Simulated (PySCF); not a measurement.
Spectrum to structure. Method: TDDFT CAM-B3LYP/def2-SVPD, vertical, gas phase, core orbitals frozen in the response in PySCF 2.14.0, density-fitted response routines. Geometries: PBE0-D3(BJ)/def2-SVP, one conformer each.

```tsv
state	E (eV)	f	main configurations (H = HOMO, L = LUMO)
S1	7.28	0.021	H→L+1 (47%), H→L+3 (23%), H→L+5 (11%)
S2	7.34	0.0073	H-1→L+1 (42%), H-1→L+3 (24%), H-1→L+5 (10%)
S3	7.45	0.0035	H→L (68%), H→L+2 (10%)
S4	7.64	0.022	H-1→L (48%), H-1→L+2 (15%), H-1→L+3 (12%)
S5	7.86	0.027	H-1→L+1 (20%), H-1→L (19%), H→L+2 (18%)
S6	7.91	0.018	H→L+3 (37%), H→L+1 (33%), H→L+5 (10%)
S7	7.93	0.0025	H→L+2 (59%), H-1→L+1 (10%), H→L (10%)
S8	8.13	0.076	H-1→L+2 (74%), H-1→L (14%)
S9	8.65	0.0086	H→L+5 (40%), H→L+3 (24%), H→L+4 (15%)
S10	8.83	0.013	H-1→L+5 (26%), H-1→L+3 (25%), H-1→L+4 (19%)
```

Triplets computed (Tamm–Dancoff): 6.93, 6.95, 7.22, 7.32 eV.

Question: Which candidate is it?
A. `C=CP(C)C#CC`
B. `C=C/C=C/C`
C. `CC[PH](=O)CC`

Answer: C. Its S1, at 7.28 eV, is the highest among the candidates; the nearest of the others has S1 at 5.79 eV. S1 is HOMO→LUMO+1 (47%), HOMO→LUMO+3 (23%), HOMO→LUMO+5 (11%). Löwdin shares by element: HOMO oxygen 60%, carbon 17% or more, phosphorus 14%; LUMO carbon 35% or more, hydrogen 19% or more (atoms not listed hold the other 46%). At the same level the other candidates give, for their lowest levels:
- `C=CP(C)C#CC`: 5.19 eV (f 0.015); 5.57 eV (f 0.125); 5.84 eV (f 0.087); 6.27 eV (f 0.009); 6.40 eV (f 0.021); T1 4.02 eV; HOMO -7.47, LUMO 0.93 eV
- `C=C/C=C/C`: 5.79 eV (f 0.832); 6.54 eV (f 0.002); 6.66 eV (f 0.001); 6.94 eV (f 0.015); 7.21 eV (f 0.001); T1 3.14 eV; HOMO -7.69, LUMO 0.43 eV

Conformer computed: `[CH3:1][CH2:2][PH:3](=[O:4])[CH2:5][CH3:6]`: C1–C2–P3–O4 -175°, C2–P3–C5–C6 175°.

Run times: 3 timed runs behind this (TDDFT CAM-B3LYP/def2-SVPD; inputs of 13 to 17 atoms) needed 48 s to 2.4 min of wall time each, on one thread of Intel Xeon 6975P-C (where recorded). Some hosts were shared with other jobs.
